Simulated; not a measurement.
`C[SiH](N)[SiH2]N` + `F[SiH2]C(F)[SiH3]` → `C[SiH](F)[SiH2]N` + `N[SiH2]C(F)[SiH3]`  (redistribution)

Calculated with an electronic-structure code (gas phase, PBE0-D4/def2-TZVP geometries, no zero-point term in ΔE). CCSD(T)/CBS is the MP2 limit (def2-TZVPP, def2-QZVPP) plus CCSD(T) − MP2 in def2-TZVPP, frozen cores. DFT in def2-TZVPP. B3LYP here is the variant with VWN-RPA as its local correlation; programs differ in this. One conformer a species, not always the lowest.

| level | ΔE (kJ/mol) | difference from CCSD(T)/CBS |
| --- | --- | --- |
| PBE-D4 | -6.3 | -1.6 |
| r2SCAN-D4 | -6.2 | -1.5 |
| B3LYP-D4 | -6.1 | -1.4 |
| ωB97X-V | -5.6 | -0.9 |
| r2SCAN | -6.3 | -1.6 |
| PBE0 | -6.7 | -2.0 |
| B3LYP | -7.7 | -3.0 |
| HF/def2-TZVPP | -7.6 | -2.9 |
| SCS-MP2/def2-TZVPP | -3.3 | 1.4 |
| CCSD/def2-TZVPP | -4.2 | 0.5 |
| HF/def2-QZVPP | -8.0 | -3.3 |
| MP2/def2-QZVPP | -3.3 | 1.4 |
| SCS-MP2/def2-QZVPP | -4.0 | 0.7 |
| HF/CBS(def2) | -8.1 | -3.4 |
| MP2/CBS(def2) | -3.6 | 1.1 |
| CCSD/CBS(def2) | -5.3 | -0.6 |
| CCSD(T)/CBS | -4.7 | 0 |

Largest T1 diagnostic among the species: 0.012.

In def2-TZVPP, CCSD(T) changes the Hartree–Fock value by +4.0 kJ/mol (the triples alone add +0.6 kJ/mol) and MP2 changes it by +5.1 kJ/mol.

CCSD(T)/CBS has its own doubt, a few kJ/mol and more with outer-core shells, so smaller differences from it don't rank the levels.

Wall times of runs on species here (11 to 15 atoms): PBE-D4/def2-TZVPP single point (4 runs), 2.7 to 3.4 s each on 2 to 4 threads, plus one NVIDIA H100 GPU for one of the runs; CCSD(T)/def2-TZVPP single point (4 runs), 4.1 s to 4.6 min each on 2 to 4 threads, plus one NVIDIA H100 GPU for one of the runs. They ran on AMD EPYC 7R13 or Arm Neoverse V1. The hosts and some GPUs were shared, and the program was a development build.
